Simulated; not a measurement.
Results of a calculation; reference values are marked as such.
Kinetic energies: the exact non-interacting value of the Kohn-Sham orbitals and orbital-free approximations, as 100 (|E| - |E exact|)/|E exact|, negative where the magnitude is too small. Species: Xe26+ [Ar] 3d10; P4+ [Ne] 3s1; Sm34+ [Ar] 3d10. Code: a radial shooting solver on a logarithmic mesh with Libxc functionals. Model: non-relativistic Kohn-Sham, exchange-only B88, spin-polarised, spherical densities, point nucleus. Every spin shell is full or empty, so the densities are truly spherical. Functionals are evaluated on that one density, not self-consistently.

functional         Xe26+      P4+    Sm34+
exact (hartree)  6906.63  336.725  9386.00
Thomas-Fermi       -5.23    -7.41    -5.07
von Weizsacker    -57.24   -37.12   -58.18
TF + vW           +37.54   +55.47   +36.75
TF + vW/9          -0.48    -0.42    -0.42
TF + vW/5          +3.33    +5.17    +3.30
LC94               +0.24    +0.23    +0.29
APBEK              +0.29    +0.36    +0.33
revAPBEK           +0.48    +0.74    +0.52
Perdew 92          -0.47    -0.41    -0.41
Thakkar            -0.38    +0.05    -0.36
Pearson            -0.82    -1.61    -0.76
LKT               +20.21   +32.16   +19.77
PG1               +16.04   +26.20   +15.70
DePristo-Kress     +0.10    +0.17    +0.14
Ernzerhof          -0.12    +0.32    -0.06

Timing: 3 timed runs behind this needed 0.17 to 0.22 s of wall time each, on one thread (processor not recorded).
